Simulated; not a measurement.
**Nudged elastic band run: C₃H₇NOSi**

Input:

```yaml
crystal:
  periodic: [false, false, false]
  atoms:
    - { symbol: C, position_ang: [2.629801, -0.657093, 0.236299] }
    - { symbol: C, position_ang: [1.379955, -0.171596, 0.26226] }
    - { symbol: O, position_ang: [0.784993, 0.746512, 1.160119] }
    - { symbol: Si, position_ang: [-0.336233, 0.241669, -0.084349] }
    - { symbol: C, position_ang: [-1.817941, -0.698471, 0.544573] }
    - { symbol: "N", position_ang: [-0.768097, 1.31708, -1.347005] }
    - { symbol: H, position_ang: [3.370926, -0.350906, 0.993229] }
    - { symbol: H, position_ang: [2.928724, -1.37213, -0.542789] }
    - { symbol: H, position_ang: [-2.289565, -1.300127, -0.257892] }
    - { symbol: H, position_ang: [-1.503798, -1.375186, 1.362309] }
    - { symbol: H, position_ang: [-2.582112, -0.001386, 0.947308] }
    - { symbol: H, position_ang: [-0.066425, 1.885423, -1.823714] }
    - { symbol: H, position_ang: [-1.709629, 1.701411, -1.435646] }
basis:
  gaussian: { orbitals: def2-SVP }
hamiltonian:
  xc: pbe
  dispersion: d4
neb:
  order_check: false
  images: 5
  f_tol: 0.03
  max_iterations: 60
  initial_path: idpp
  final_atoms:
    - { symbol: C, position_ang: [2.62276077, -0.71526672, 0.12273675] }
    - { symbol: C, position_ang: [1.38190459, -0.21547734, 0.2174199] }
    - { symbol: O, position_ang: [0.82182006, 0.6342777, 1.20108001] }
    - { symbol: Si, position_ang: [-0.333568, 0.25229731, -0.05518888] }
    - { symbol: C, position_ang: [-1.81926446, -0.71439689, 0.52281731] }
    - { symbol: "N", position_ang: [-0.77251055, 1.43630943, -1.21438901] }
    - { symbol: H, position_ang: [3.384723, -0.48287904, 0.88519683] }
    - { symbol: H, position_ang: [2.8936656, -1.36691295, -0.71956396] }
    - { symbol: H, position_ang: [-1.50313509, -1.46083886, 1.27630353] }
    - { symbol: H, position_ang: [-2.56499757, -0.0414261, 0.99482461] }
    - { symbol: H, position_ang: [-2.31409028, -1.24030838, -0.31764658] }
    - { symbol: H, position_ang: [-0.0696983, 2.03308996, -1.65372107] }
    - { symbol: H, position_ang: [-1.70701077, 1.84673187, -1.24516746] }
```

Launched with:

```bash
$ dft run input.yaml --threads 2 --pin off --max-ram 3072MiB --backend cpu --events-out ev --progress --plain --runs-dir out
```

Output, in part (warnings, iteration lines, the closing report on the highest movable image, with atoms numbered from 0):

```
NEB end point (image 0): max|allowed force component| = 1.467e-2 eV/Å (the criterion of neb.relax_end_points is 1.000e-2)
NEB end point (image 6): max|allowed force component| = 5.404e-3 eV/Å (the criterion of neb.relax_end_points is 1.000e-2)
NEB iter   1: max|band force component| = 4.599e-1 eV/Å  barrier→ = 0.0460 eV  barrier← = 0.0460 eV  CI = image 3  Δτ_max = 0.0443 Å  (214 SCF iters)
NEB iter   2: max|band force component| = 2.049e-1 eV/Å  barrier→ = 0.0293 eV  barrier← = 0.0293 eV  CI = image 3  Δτ_max = 0.0485 Å  (164 SCF iters)
NEB iter   3: max|band force component| = 7.381e-2 eV/Å  barrier→ = 0.0293 eV  barrier← = 0.0293 eV  CI = image 3  Δτ_max = 0.0386 Å  (166 SCF iters)
NEB iter   4: max|band force component| = 3.725e-2 eV/Å  barrier→ = 0.0272 eV  barrier← = 0.0272 eV  CI = image 3  Δτ_max = 0.0042 Å  (162 SCF iters)
NEB iter   5: max|band force component| = 2.386e-2 eV/Å  barrier→ = 0.0270 eV  barrier← = 0.0270 eV  CI = image 3  Δτ_max = 0.0000 Å  (283 SCF iters)
Total energy: -14620.30435890 eV, -537.2862751915 hartree
Atom 0 at     2.550215    -0.879447    -0.324297 Å, force    -0.001587     0.004760     0.009040 eV/Å
Atom 1 at     1.371952    -0.333769     0.011980 Å, force    -0.000823    -0.011507    -0.022069 eV/Å
Atom 2 at     0.981794     0.312640     1.208320 Å, force    -0.016925     0.004871     0.003152 eV/Å
Atom 3 at    -0.318084     0.282621     0.035808 Å, force     0.023865     0.007819     0.014504 eV/Å
Atom 4 at    -1.817037    -0.695372     0.573946 Å, force     0.000577    -0.003608     0.001098 eV/Å
Atom 5 at    -0.761771     1.710840    -0.801224 Å, force    -0.001922     0.011839    -0.008425 eV/Å
Atom 6 at     3.398828    -0.870125     0.379788 Å, force     0.001506    -0.001987    -0.002129 eV/Å
Atom 7 at     2.681484    -1.346021    -1.310508 Å, force     0.000126     0.000164    -0.000529 eV/Å
Atom 8 at    -1.787562    -1.709658     0.128617 Å, force    -0.000815    -0.000240    -0.001057 eV/Å
Atom 9 at    -1.803647    -0.813476     1.675722 Å, force    -0.001511     0.000746     0.000835 eV/Å
Atom 10 at    -2.766254    -0.211997     0.271217 Å, force    -0.002271    -0.000231     0.000327 eV/Å
Atom 11 at    -0.054317     2.338084    -1.188053 Å, force     0.001850    -0.006010     0.000791 eV/Å
Atom 12 at    -1.655002     2.180879    -0.646614 Å, force    -0.002070    -0.006616     0.004463 eV/Å
Dipole moment:    -0.651690     0.275486    -0.254730 e Å
```

The run converged. A vibrational analysis at the climbing image gives one clearly imaginary mode, 106i cm⁻¹: a first-order saddle point.

Final band (atoms are numbered from 1 in the order of the input):

```json
{"image": "0", "path coordinate (Å)": "0.00", "energy (eV)": "0.000", "dihedral O3–Si4–C5–H9 (°)": "-159"}
{"image": "1", "path coordinate (Å)": "0.60", "energy (eV)": "0.006", "dihedral O3–Si4–C5–H9 (°)": "-139"}
{"image": "2", "path coordinate (Å)": "1.20", "energy (eV)": "0.020", "dihedral O3–Si4–C5–H9 (°)": "-119"}
{"image": "3", "path coordinate (Å)": "1.80", "energy (eV)": "0.027", "dihedral O3–Si4–C5–H9 (°)": "-98"}
{"image": "4", "path coordinate (Å)": "2.40", "energy (eV)": "0.020", "dihedral O3–Si4–C5–H9 (°)": "-78"}
{"image": "5", "path coordinate (Å)": "3.00", "energy (eV)": "0.007", "dihedral O3–Si4–C5–H9 (°)": "-58"}
{"image": "6", "path coordinate (Å)": "3.60", "energy (eV)": "0.000", "dihedral O3–Si4–C5–H9 (°)": "-39"}
```

Time of the run: 79 s on 2 threads of Arm Neoverse V1, on a shared host, peak memory 0.16 GiB.
